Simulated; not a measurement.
All-electron atom: Xe III in [Kr] 4d10 5s2 5p4 (the NIST ground configuration).

All-electron calculation, scalar-relativistic Kohn-Sham, MS2 meta-GGA, spin-unpolarised, spherical densities, finite nucleus; meta-GGA in the generalised Kohn-Sham scheme; Fermi nuclear charge, rms radius 4.7859 fm. Program: a radial shooting solver on a logarithmic mesh with Libxc functionals.

Energy parts (eV):
part                       energy
total                 -202606.207
kinetic                213061.784
electron-nucleus      -489281.523
Hartree                 78663.439
exchange-correlation    -5049.908

Orbitals (lengths in bohr, moments of r in powers of bohr):
\begin{tabular}{lrrr}
orbital & occ. & eigenvalue (eV) & <1/r> \\ \hline
1s & 2 & -34427.17 & 58.13 \\
2s & 2 & -5383.254 & 13.35 \\
2p & 6 & -4827.347 & 12.73 \\
3s & 2 & -1123.417 & 4.804 \\
3p & 6 & -942.7033 & 4.556 \\
3d & 10 & -676.5377 & 4.309 \\
4s & 2 & -222.1747 & 1.944 \\
4p & 6 & -164.7643 & 1.787 \\
4d & 10 & -81.1276 & 1.515 \\
5s & 2 & -39.5248 & 0.7187 \\
5p & 4 & -26.8191 & 0.6133 \\
6s & 0 & -10.7979 & 0.2928 \\
\end{tabular}

The highest occupied level is 5p at -26.819 eV. The density falls to 0.001 e/bohr^3 at r = 3.86 bohr. For comparison, the ionisation energy in NIST's Atomic Spectra Database is 31.05 eV (semi-empirical). In exact Kohn-Sham theory the highest level is minus the ionisation energy, but local and semilocal functionals leave it too shallow, through self-interaction and a potential that decays too fast; potentials with the right tail come closer. The electron density at the nucleus is 2.806e+05 e/bohr^3 (large components only). Summed over all electrons, <r^2> = 42.89 bohr^2, which gives a Langevin (diamagnetic) susceptibility term of -34 x 10^-6 cm^3/mol.

Beside tabulated values, note that spin-unpolarised runs miss the spin-polarisation part of the exchange energy of open shells.

The run behind this took 0.08 s (wall time) on one thread (processor not recorded).
